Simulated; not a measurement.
All values below come from B3LYP-D3(BJ)/def2-TZVP. No frequencies were computed at this level; a stability line speaks of the orbitals, not of the geometry.

Input:
```yaml
crystal:
  periodic: [false, false, false]
  atoms:
    - { symbol: O, position_ang: [2.237547, -1.187484, -0.073497] }
    - { symbol: Si, position_ang: [1.334796, 0.017385, 0.030823] }
    - { symbol: Si, position_ang: [-0.962994, -0.048273, -0.023565] }
    - { symbol: H, position_ang: [1.903694, 1.363836, 0.18453] }
    - { symbol: H, position_ang: [-1.516833, -0.053738, 1.338076] }
    - { symbol: H, position_ang: [-1.510159, 1.12965, -0.716235] }
    - { symbol: H, position_ang: [-1.485515, -1.223626, -0.724683] }
basis:
  gaussian: { orbitals: def2-tzvp }
hamiltonian:
  xc: b3lyp
  dispersion: d3bj
relax:
  max_steps: 150
```

Output:

```
[...]
Functional definition: B3LYP
849 factors; their error is unknown
mean field evaluation 1: about -17860.8974 eV, gradient 6.9e1 eV
mean field evaluation 2: about -17736.4888 eV, gradient 2.0e2 eV
mean field evaluation 4: about -17869.3879 eV, gradient 8.7e0 eV
mean field evaluation 8: about -17869.5847 eV, gradient 2.0e-1 eV
mean field evaluation 16: about -17869.6397 eV, gradient 5.2e-5 eV
mean field -17869.63971361 eV, -656.6971469985 hartree, gradient 5.2e-5 eV, S^2 0.000000; 0 other end points of the search recorded, 0 dependent functions left out
reference -17869.63997649 eV, -656.6971566590 hartree; 20, 20 occupied and 109, 109 virtual orbitals, 849 factors
relax step   1: F+E_penalty+E_count = -17869.90229002 eV  Δ(F+E_penalty+E_count) = +0.000e0 eV  max|allowed force component| = 8.273e-1 eV/Å  Δτ_max = 0.0000 Å  (26 SCF iters, accepted)
these checks for a lower state are left out or cut short: starts, cluster_reference, orbital_swaps, neighbouring_geometries, increment
849 factors; their error is unknown
mean field -17869.69054787 eV, -656.6990151231 hartree, gradient 1.2e-5 eV, S^2 0.000000; 0 other end points of the search recorded, 0 dependent functions left out
reference -17869.69081143 eV, -656.6990248087 hartree; 20, 20 occupied and 109, 109 virtual orbitals, 849 factors
relax step   2: F+E_penalty+E_count = -17869.95270182 eV  Δ(F+E_penalty+E_count) = -5.041e-2 eV  max|allowed force component| = 3.599e-1 eV/Å  Δτ_max = 0.0686 Å  (30 SCF iters, accepted)
these checks for a lower state are left out or cut short: starts, cluster_reference, orbital_swaps, neighbouring_geometries, increment
849 factors; their error is unknown
mean field -17869.69646346 eV, -656.6992325169 hartree, gradient 2.4e-5 eV, S^2 0.000000; 0 other end points of the search recorded, 0 dependent functions left out
reference -17869.69672747 eV, -656.6992422190 hartree; 20, 20 occupied and 109, 109 virtual orbitals, 849 factors
relax step   3: F+E_penalty+E_count = -17869.95728179 eV  Δ(F+E_penalty+E_count) = -4.580e-3 eV  max|allowed force component| = 7.840e-2 eV/Å  Δτ_max = 0.0311 Å  (28 SCF iters, accepted)
these checks for a lower state are left out or cut short: starts, cluster_reference, orbital_swaps, neighbouring_geometries, increment
849 factors; their error is unknown
mean field evaluation 32: about -17869.6387 eV, gradient 1.1e0 eV
mean field -17869.69715160 eV, -656.6992578056 hartree, gradient 2.0e-5 eV, S^2 0.000000; 0 other end points of the search recorded, 0 dependent functions left out
reference -17869.69741570 eV, -656.6992675109 hartree; 20, 20 occupied and 109, 109 virtual orbitals, 849 factors
relax step   4: F+E_penalty+E_count = -17869.95801179 eV  Δ(F+E_penalty+E_count) = -7.300e-4 eV  max|allowed force component| = 1.122e-2 eV/Å  Δτ_max = 0.0129 Å  (27 SCF iters, accepted)
these checks for a lower state are left out or cut short: starts, cluster_reference, orbital_swaps, neighbouring_geometries, increment
849 factors; their error is unknown
mean field -17869.69761101 eV, -656.6992746885 hartree, gradient 1.1e-5 eV, S^2 0.000000; 0 other end points of the search recorded, 0 dependent functions left out
reference -17869.69787474 eV, -656.6992843805 hartree; 20, 20 occupied and 109, 109 virtual orbitals, 849 factors
relax step   5: F+E_penalty+E_count = -17869.95853845 eV  Δ(F+E_penalty+E_count) = -5.267e-4 eV  max|allowed force component| = 4.957e-3 eV/Å  Δτ_max = 0.0394 Å  (30 SCF iters, accepted)
these checks for a lower state are left out or cut short: starts, cluster_reference, orbital_swaps, neighbouring_geometries, increment
849 factors; their error is unknown
mean field -17869.69176236 eV, -656.6990597548 hartree, gradient 2.0e-5 eV, S^2 0.000000; 0 other end points of the search recorded, 0 dependent functions left out
reference -17869.69202355 eV, -656.6990693532 hartree; 20, 20 occupied and 109, 109 virtual orbitals, 849 factors
relax step   6: F+E_penalty+E_count = -17869.95272105 eV  Δ(F+E_penalty+E_count) = +5.817e-3 eV  max|allowed force component| = 5.840e-1 eV/Å  Δτ_max = 0.1969 Å  (34 SCF iters, rejected (line search))
these checks for a lower state are left out or cut short: starts, cluster_reference, orbital_swaps, neighbouring_geometries, increment
849 factors; their error is unknown
mean field -17869.69815128 eV, -656.6992945433 hartree, gradient 1.4e-5 eV, S^2 0.000000; 0 other end points of the search recorded, 0 dependent functions left out
reference -17869.69841359 eV, -656.6993041826 hartree; 20, 20 occupied and 109, 109 virtual orbitals, 849 factors
relax step   7: F+E_penalty+E_count = -17869.95915936 eV  Δ(F+E_penalty+E_count) = -6.209e-4 eV  max|allowed force component| = 1.304e-1 eV/Å  Δτ_max = 0.0952 Å  (30 SCF iters, accepted)
these checks for a lower state are left out or cut short: starts, cluster_reference, orbital_swaps, neighbouring_geometries, increment
849 factors; their error is unknown
mean field evaluation 64: about -17869.6984 eV, gradient 3.2e-4 eV
mean field -17869.69838461 eV, -656.6993031178 hartree, gradient 1.1e-5 eV, S^2 0.000000; 0 other end points of the search recorded, 0 dependent functions left out
reference -17869.69864685 eV, -656.6993127550 hartree; 20, 20 occupied and 109, 109 virtual orbitals, 849 factors
relax step   8: F+E_penalty+E_count = -17869.95939740 eV  Δ(F+E_penalty+E_count) = -2.380e-4 eV  max|allowed force component| = 8.694e-2 eV/Å  Δτ_max = 0.0040 Å  (24 SCF iters, accepted)
these checks for a lower state are left out or cut short: starts, cluster_reference, orbital_swaps, neighbouring_geometries, increment
849 factors; their error is unknown
mean field -17869.69881320 eV, -656.6993188684 hartree, gradient 1.8e-5 eV, S^2 0.000000; 0 other end points of the search recorded, 0 dependent functions left out
reference -17869.69907497 eV, -656.6993284882 hartree; 20, 20 occupied and 109, 109 virtual orbitals, 849 factors
relax step   9: F+E_penalty+E_count = -17869.95979398 eV  Δ(F+E_penalty+E_count) = -3.966e-4 eV  max|allowed force component| = 3.045e-3 eV/Å  Δτ_max = 0.0269 Å  (29 SCF iters, accepted)
these checks for a lower state are left out or cut short: starts, cluster_reference, orbital_swaps, neighbouring_geometries, increment
849 factors; their error is unknown
mean field -17869.69923267 eV, -656.6993342835 hartree, gradient 7.7e-6 eV, S^2 0.000000; 0 other end points of the search recorded, 0 dependent functions left out
reference -17869.69949367 eV, -656.6993438751 hartree; 20, 20 occupied and 109, 109 virtual orbitals, 849 factors
relax step  10: F+E_penalty+E_count = -17869.96013261 eV  Δ(F+E_penalty+E_count) = -3.386e-4 eV  max|allowed force component| = 5.400e-2 eV/Å  Δτ_max = 0.0771 Å  (30 SCF iters, accepted)
these checks for a lower state are left out or cut short: starts, cluster_reference, orbital_swaps, neighbouring_geometries, increment
849 factors; their error is unknown
mean field -17869.69325993 eV, -656.6991147893 hartree, gradient 2.1e-5 eV, S^2 0.000000; 0 other end points of the search recorded, 0 dependent functions left out
reference -17869.69352141 eV, -656.6991243984 hartree; 20, 20 occupied and 109, 109 virtual orbitals, 849 factors
relax step  11: F+E_penalty+E_count = -17869.95362781 eV  Δ(F+E_penalty+E_count) = +6.505e-3 eV  max|allowed force component| = 4.551e-1 eV/Å  Δτ_max = 0.1928 Å  (34 SCF iters, rejected (line search))
these checks for a lower state are left out or cut short: starts, cluster_reference, orbital_swaps, neighbouring_geometries, increment
849 factors; their error is unknown
mean field -17869.69632104 eV, -656.6992272828 hartree, gradient 2.5e-5 eV, S^2 0.000000; 0 other end points of the search recorded, 0 dependent functions left out
reference -17869.69658152 eV, -656.6992368557 hartree; 20, 20 occupied and 109, 109 virtual orbitals, 849 factors
relax step  12: F+E_penalty+E_count = -17869.95745333 eV  Δ(F+E_penalty+E_count) = +2.679e-3 eV  max|allowed force component| = 1.629e-1 eV/Å  Δτ_max = 0.0289 Å  (29 SCF iters, rejected (line search))
these checks for a lower state are left out or cut short: starts, cluster_reference, orbital_swaps, neighbouring_geometries, increment
849 factors; their error is unknown
mean field evaluation 96: about -17869.6446 eV, gradient 4.3e-1 eV
mean field -17869.69939351 eV, -656.6993401941 hartree, gradient 1.9e-5 eV, S^2 0.000000; 0 other end points of the search recorded, 0 dependent functions left out
reference -17869.69965431 eV, -656.6993497784 hartree; 20, 20 occupied and 109, 109 virtual orbitals, 849 factors
relax step  13: F+E_penalty+E_count = -17869.96035954 eV  Δ(F+E_penalty+E_count) = -2.269e-4 eV  max|allowed force component| = 9.155e-3 eV/Å  Δτ_max = 0.0145 Å  (29 SCF iters, accepted)
these checks for a lower state are left out or cut short: starts, cluster_reference, orbital_swaps, neighbouring_geometries, increment
849 factors; their error is unknown
mean field -17869.69947348 eV, -656.6993431329 hartree, gradient 2.1e-5 eV, S^2 0.000000; 0 other end points of the search recorded, 0 dependent functions left out
reference -17869.69973411 eV, -656.6993527112 hartree; 20, 20 occupied and 109, 109 virtual orbitals, 849 factors
relax step  14: F+E_penalty+E_count = -17869.96044465 eV  Δ(F+E_penalty+E_count) = -8.511e-5 eV  max|allowed force component| = 1.867e-2 eV/Å  Δτ_max = 0.0211 Å  (28 SCF iters, accepted)
these checks for a lower state are left out or cut short: starts, cluster_reference, orbital_swaps, neighbouring_geometries, increment
849 factors; their error is unknown
mean field -17869.69958323 eV, -656.6993471662 hartree, gradient 2.5e-5 eV, S^2 0.000000; 0 other end points of the search recorded, 0 dependent functions left out
reference -17869.69984375 eV, -656.6993567401 hartree; 20, 20 occupied and 109, 109 virtual orbitals, 849 factors
relax step  15: F+E_penalty+E_count = -17869.96052819 eV  Δ(F+E_penalty+E_count) = -8.355e-5 eV  max|allowed force component| = 2.232e-2 eV/Å  Δτ_max = 0.0378 Å  (29 SCF iters, accepted)
these checks for a lower state are left out or cut short: starts, cluster_reference, orbital_swaps, neighbouring_geometries, increment
849 factors; their error is unknown
mean field -17869.69961438 eV, -656.6993483109 hartree, gradient 2.0e-5 eV, S^2 0.000000; 0 other end points of the search recorded, 0 dependent functions left out
reference -17869.69987493 eV, -656.6993578859 hartree; 20, 20 occupied and 109, 109 virtual orbitals, 849 factors
relax step  16: F+E_penalty+E_count = -17869.96055414 eV  Δ(F+E_penalty+E_count) = -2.595e-5 eV  max|allowed force component| = 2.187e-2 eV/Å  Δτ_max = 0.0167 Å  (28 SCF iters, accepted)
these checks for a lower state are left out or cut short: starts, cluster_reference, orbital_swaps, neighbouring_geometries, increment
849 factors; their error is unknown
mean field evaluation 128: about -17869.6996 eV, gradient 2.4e-4 eV
mean field -17869.69962133 eV, -656.6993485665 hartree, gradient 1.9e-5 eV, S^2 0.000000; 0 other end points of the search recorded, 0 dependent functions left out
reference -17869.69988191 eV, -656.6993581427 hartree; 20, 20 occupied and 109, 109 virtual orbitals, 849 factors
relax step  17: F+E_penalty+E_count = -17869.96057592 eV  Δ(F+E_penalty+E_count) = -2.178e-5 eV  max|allowed force component| = 1.811e-2 eV/Å  Δτ_max = 0.0094 Å  (29 SCF iters, accepted)
these checks for a lower state are left out or cut short: starts, cluster_reference, orbital_swaps, neighbouring_geometries, increment
849 factors; their error is unknown
mean field -17869.69961379 eV, -656.6993482892 hartree, gradient 1.9e-5 eV, S^2 0.000000; 0 other end points of the search recorded, 0 dependent functions left out
reference -17869.69987438 eV, -656.6993578659 hartree; 20, 20 occupied and 109, 109 virtual orbitals, 849 factors
relax step  18: F+E_penalty+E_count = -17869.96059395 eV  Δ(F+E_penalty+E_count) = -1.803e-5 eV  max|allowed force component| = 8.612e-3 eV/Å  Δτ_max = 0.0099 Å  (29 SCF iters, accepted)
849 factors; their error is unknown
mean field -17869.69961379 eV, -656.6993482892 hartree, gradient 1.9e-5 eV, S^2 0.000000; 1 other end points of the search recorded, 0 dependent functions left out
reference -17869.69987438 eV, -656.6993578659 hartree; 20, 20 occupied and 109, 109 virtual orbitals, 849 factors
Total energy: -17869.96085454 eV, -656.7089487100 hartree
Atom 0 at     2.235404    -1.137469    -0.401393 Å, force    -0.004175     0.007252     0.002717 eV/Å
Atom 1 at     1.341097     0.020975     0.029049 Å, force     0.008612    -0.000313     0.000523 eV/Å
Atom 2 at    -1.011408    -0.053230    -0.032060 Å, force    -0.004153     0.000042    -0.001312 eV/Å
Atom 3 at     1.904432     1.309334     0.529359 Å, force    -0.002471    -0.007480    -0.002578 eV/Å
Atom 4 at    -1.520353     0.168149     1.342995 Å, force     0.001447    -0.000382    -0.002061 eV/Å
Atom 5 at    -1.488620     1.050272    -0.899996 Å, force    -0.000131    -0.001297     0.001241 eV/Å
Atom 6 at    -1.460016    -1.360282    -0.552505 Å, force     0.000872     0.002178     0.001471 eV/Å
Dipole moment:    -0.589480     0.526630     0.193241 e Å
```

Cost: about 80 core-seconds (a rough figure).
